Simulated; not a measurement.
Relaxations of different proposals for one formula. [H3O4S]+, drawn as O=S(O)(O)=[OH+]. Multiplicity 1 throughout.

Start A:

```xyz
8

O      0.0878    -1.2258    -1.0006
S     -0.0072    -0.1389    -0.1248
O     -1.3988     0.4550     0.0179
O      0.8541     1.0604    -0.4971
O      0.3959    -0.4330     1.3107
H     -1.9247     0.6344    -0.7712
H      1.7982     0.9359    -0.6444
H      0.1946    -1.2879     1.7095
```
Charge +1, spin multiplicity 1.

Method: PBE-D3(BJ)/def2-TZVP, restricted.

|  | start | first stationary point | final structure | point group; torsions O3-S2-O4-H7, O3-S2-O5-H8 (°) | ΔE (kcal/mol) |
|---|---|---|---|---|---|
| A | torsions set: O3-S2-O4-H7 = 180 deg, O3-S2-O5-H8 = 90 deg | minimum | same bonds | C3; -168, 88 | 0.0 |
| B | torsions set: O3-S2-O4-H7 = 120 deg, O3-S2-O5-H8 = 90 deg | minimum | same bonds | C3; -168, 88 | 0.0 |
| C | torsions set: O3-S2-O4-H7 = -60 deg, O3-S2-O5-H8 = 0 deg | minimum | same bonds | C1; -73, -54 | 1.0 |
| D | reference geometry (rough xTB geometry) | minimum | same bonds | C3; -168, 88 | 0.0 |
| E | flat 2D drawing taken as the geometry | saddle of order 2 (Cs; mode on H; against the end: O–S 1.46/1.63/1.65/1.67 against 1.41/1.54/1.55/1.57 Å; sorted bond angles differing by up to 60°) | same bonds | C1; -73, -54 | 1.0 |

A symmetric start tends to keep its symmetry and may stop on a saddle point; such points were followed down their imaginary modes. ΔE is the electronic energy of the final structure above the lowest one found. Bonds are judged by distance (1.2 times the sum of covalent radii, 1.32 for bridging hydrogen, 1.5 where pieces are held stiffly; atoms across a flat four-ring of two O, N, S or halogen bridges, and doubly bridged s-block atoms, are not joined). An optimiser finds the nearest stationary point, so a lower structure may exist.
